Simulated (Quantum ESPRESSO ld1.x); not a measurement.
The run below uses ld1.x (Quantum ESPRESSO 7.5).

```
 &input
    atom='Fm',
    iswitch=1,
    rel=2,
    dft='PBESOL',
    config='[Rn] 5f12',
    rel_dist='average',
    verbosity='high',
    lsmall=.true.,
    prefix='ld1',
    max_out_wfc=37,
    file_charge='ld1.rho',
 /
```

Command: `OMP_NUM_THREADS=1 ld1.x < ld1.in > ld1.out`

Output (excerpt):

```
     Program LD1 v.7.5 starts

     --------------------------- All-electron run ----------------------------

     dirac relativistic calculation

     atomic number is100.00
     dft =PBESOL   lsd =0 sic =0 latt =0  beta=0.20 tr2=1.0E-14
     Exchange-correlation= PBESOL
                           (   1   4  10   8   0   0   0)
     mesh =2153 r(mesh) = 100.56757 a.u. xmin = -8.00 dx = 0.00800
     1 Ry =  13.60569312 eV, c = 137.03599908

     n l j   nl                  e(Ry)          e(Ha)          e(eV)
     Spin orbit split results
     1 0 0.5 1S 1( 2.00)  -10476.316966423   -5238.158483212-142537.5537044
     2 0 0.5 2S 1( 2.00)   -2022.086848340   -1011.043424170 -27511.8931266
     2 1 0.5 2P 1( 2.00)   -1953.787947027    -976.893973513 -26582.6392347
     2 1 1.5 2P 1( 4.00)   -1523.570274358    -761.785137179 -20729.2296042
     3 0 0.5 3S 1( 2.00)    -524.206822558    -262.103411279  -7132.1971607
     3 1 0.5 3P 1( 2.00)    -493.392933539    -246.696466769  -6712.9528428
     3 1 1.5 3P 1( 4.00)    -392.094110774    -196.047055387  -5334.7121465
     4 0 0.5 4S 1( 2.00)    -140.444113807     -70.222056904  -1910.8395134
     4 1 0.5 4P 1( 2.00)    -126.278081109     -63.139040555  -1718.1008197
     4 1 1.5 4P 1( 4.00)     -98.771483494     -49.385741747  -1343.8544937
     3 2 1.5 3D 1( 4.00)    -345.415517492    -172.707758746  -4699.6175309
     3 2 2.5 3D 1( 6.00)    -325.987888648    -162.993944324  -4435.2911748
     5 0 0.5 5S 1( 2.00)     -33.030830376     -16.515415188   -449.4073417
     5 1 0.5 5P 1( 2.00)     -27.207882517     -13.603941259   -370.1821001
     5 1 1.5 5P 1( 4.00)     -20.070237191     -10.035118596   -273.0694881
     4 2 1.5 4D 1( 4.00)     -76.913653340     -38.456826670  -1046.4635643
     4 2 2.5 4D 1( 6.00)     -72.040769337     -36.020384668   -980.1645999
     6 0 0.5 6S 1( 2.00)      -5.479216653      -2.739608326    -74.5485403
     5 2 1.5 5D 1( 4.00)     -11.681889160      -5.840944580   -158.9401990
     5 2 2.5 5D 1( 6.00)     -10.629808610      -5.314904305   -144.6259139
     4 3 2.5 4F 1( 6.00)     -43.226037821     -21.613018911   -588.1202055
     4 3 3.5 4F 1( 8.00)     -41.872534007     -20.936267003   -569.7048480
     6 1 0.5 6P 1( 2.00)      -3.761233595      -1.880616798    -51.1741901
     6 1 1.5 6P 1( 4.00)      -2.674795850      -1.337397925    -36.3924515
     5 3 2.5 5F 1( 5.14)      -1.514039369      -0.757019684    -20.5995550
     5 3 3.5 5F 1( 6.86)      -1.369307896      -0.684653948    -18.6303830
     Averaged results
     1 0     1S 1( 2.00)  -10476.316966423   -5238.158483212-142537.5537044
     2 0     2S 1( 2.00)   -2022.086848340   -1011.043424170 -27511.8931266
     2 1     2P 1( 6.00)   -1666.976165247    -833.488082624 -22680.3661477
     3 0     3S 1( 2.00)    -524.206822558    -262.103411279  -7132.1971607
     3 1     3P 1( 6.00)    -425.860385029    -212.930192514  -5794.1257119
     4 0     4S 1( 2.00)    -140.444113807     -70.222056904  -1910.8395134
     4 1     4P 1( 6.00)    -107.940349366     -53.970174683  -1468.6032691
     3 2     3D 1(10.00)    -333.758940185    -166.879470093  -4541.0217172
     5 0     5S 1( 2.00)     -33.030830376     -16.515415188   -449.4073417
     5 1     5P 1( 6.00)     -22.449452300     -11.224726150   -305.4403588
     4 2     4D 1(10.00)     -73.989922938     -36.994961469  -1006.6841857
     6 0     6S 1( 2.00)      -5.479216653      -2.739608326    -74.5485403
     5 2     5D 1(10.00)     -11.050640830      -5.525320415   -150.3516279
     4 3     4F 1(14.00)     -42.452607070     -21.226303535   -577.5971441
     6 1     6P 1( 6.00)      -3.036941765      -1.518470883    -41.3196977
     5 3     5F 1(12.00)      -1.431335670      -0.715667835    -19.4743139

     final scf error:  5.0E-15 reached in  37 iterations

     Etot =  -69828.573495 Ry,  -34914.286747 Ha, -950066.142183 eV

     Ekin =   90559.883080 Ry,   45279.941540 Ha, 1232129.978439 eV
     Encl = -184901.872924 Ry,  -92450.936462 Ha,-2515718.140865 eV
     Eh   =   25619.505219 Ry,   12809.752609 Ha,  348571.125971 eV
     Exc  =   -1106.088870 Ry,    -553.044435 Ha,  -15049.105728 eV
```

Run on one thread of a shared host, so times are rough (Intel(R) Xeon(R) Processor @ 2.60GHz): 0.85 s of CPU time, 0.89 s wall, 37 iterations on 2153 mesh points.
